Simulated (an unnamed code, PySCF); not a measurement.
Molecule: 2,2-difluorooxete, C3H2F2O, net charge 0, singlet state. SMILES: FC1(F)C=CO1
Geometry from a B3LYP-D3(BJ)/def2-TZVP (unnamed code) optimisation:
```xyz
8

F     -1.2427     0.4578    -0.8436
C     -0.3406     0.0812     0.0691
F     -1.0124    -0.2870     1.1654
C      0.9102     0.9143     0.2346
C      1.5609    -0.1447    -0.2326
O      0.4777    -1.0108    -0.4295
H      1.1268     1.9077     0.5781
H      2.5640    -0.4637    -0.4658
```
Charge 0, spin multiplicity 1.

Harmonic wavenumbers (cm⁻¹) at HF/3-21G (unnamed code, at its own minimum) and at B3LYP-D3(BJ)/def2-TZVP (PySCF, at the structure above). Modes are numbered in rising order, 18 in all, and paired by that order; shown are modes over 250 cm⁻¹ that lie over 6 % from every other mode at both levels, one of each degenerate set, at most eight drawn at random. The second level is harmonic too, so this factor is not the one that brings values to measured fundamentals.

| mode | HF/3-21G (x) | B3LYP-D3(BJ)/def2-TZVP (y) |
|---|---|---|
| 2 | 371 | 354 |
| 3 | 490 | 473 |
| 4 | 526 | 512 |
| 5 | 675 | 634 |
| 6 | 785 | 699 |

Task: Fit one scale factor, y = λ·x, by least squares, and use it for mode 16, which lies at 1761 cm⁻¹ at HF/3-21G.

Result: λ = Σxy/Σx² = 1609081/1726267 = 0.9321; the rows scatter about it by 19 cm⁻¹ (root mean square). Prediction for mode 16: 1641 cm⁻¹. It lies outside the range of the table, so the fit extrapolates. The wavenumber at B3LYP-D3(BJ)/def2-TZVP is 1636 cm⁻¹, so the fit misses by +5 cm⁻¹, against +125 cm⁻¹ without it. The fit is meant for this molecule alone.
